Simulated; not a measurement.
Es3+, configuration [Xe] 4f14 5d10 5f10 6s1.75 6p6 6d0.25 (fractional occupations, a model configuration).

Calculated with a radial shooting solver on a logarithmic mesh with Libxc functionals: scalar-relativistic Kohn-Sham, HCTH/407, spin-polarised, spherical densities, finite nucleus; open shells are filled with parallel spins first (spin-orbit coupling, left out, can overturn this in heavy ions); Fermi nuclear charge, rms radius 5.85 fm (estimated from 0.836 A^(1/3) + 0.57 fm).

Energy parts (hartree):
total: -33809.0295
kinetic: 41073.2933
electron-nucleus: -86685.4250
Hartree: 12359.5134
exchange-correlation: -556.4112

Orbitals (lengths in bohr, moments of r in powers of bohr; <r^-3> diverges for s and p1/2):
orbital  occ.  eigenvalue (hartree)  <r^-3>
1s up       1             -5107.482       -
1s down     1             -5107.481       -
2s up       1             -984.5166       -
2s down     1             -984.5145       -
2p up       3             -795.7380   65320
2p down     3             -795.7360   65320
3s up       1             -255.3117       -
3s down     1             -255.2881       -
3p up       3             -203.7634   16320
3p down     3             -203.7385   16320
3d up       5             -163.9404    1688
3d down     5             -163.9202    1688
4s up       1             -68.62837       -
4s down     1             -68.61211       -
4p up       3             -51.82260    4468
4p down     3             -51.80823    4467
4d up       5             -36.64900   427.5
4d down     5             -36.63287   427.5
4f up       7             -21.19486   98.47
4f down     7             -21.17103   98.47
5s up       1             -16.63346       -
5s down     1             -16.56056       -
5p up       3             -11.25894    1144
5p down     3             -11.16668    1151
5d up       5              -6.08591   91.89
5d down     5              -5.97692   92.59
5f up       7              -1.36188   11.50
5f down     3              -1.25060   11.35
6s up       1              -3.29743       -
6s down  0.75              -3.19097       -
6p up       3              -1.99696   189.2
6p down     3              -1.92069   180.4
6d up    0.25              -0.89403   8.355
6d down     0              -0.86928   7.444

The highest occupied level is 6d up at -24.328 eV. Summed over all electrons, <r^2> = 48.86 bohr^2, which gives a Langevin (diamagnetic) susceptibility term of -38.7 x 10^-6 cm^3/mol. The electron density at the nucleus is 1.255e+07 e/bohr^3 (large components only). Spin moment in Bohr magnetons: 4.5. The density falls to 0.001 e/bohr^3 at r = 3.39 bohr.

Cost: the run behind this took 0.5 s of wall time on one thread (processor not recorded).
